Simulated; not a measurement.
Frontier orbitals of `ClB1[NH][AlH][CH2]O1`.

Charge 0, multiplicity 1. All single points use the PBE0-D4/def2-TZVP geometry. Basis def2-TZVPP, the Gaussian-basis code of the program.

Orbital energies of one run (eV). Highest occupied ones, from the top: -6.64, -6.94, -7.27, -7.31, -8.47, -8.83, -9.64, -9.70, -11.31, -11.35, -12.23, -13.21, -16.77, -20.07. Empty: -2.07, -0.86, -0.72, 0.07, 0.66, 1.03.

**Question.** Which functional gave them?
A. LDA (SPW92)
B. ωB97X-V
C. CAM-B3LYP
D. B3LYP

**Answer.** A. HOMO energies: LDA (SPW92) -6.64, CAM-B3LYP -9.24, ωB97X-V -10.23, B3LYP -7.61 eV.

B3LYP here is the variant with VWN-RPA as its local correlation; programs differ in this.

Wall-clock time of a run on this molecule: PBE0-D4/def2-TZVP vibrational analysis, 2.7 min. It ran on 4 threads of Arm Neoverse V2. Shared host; development build.
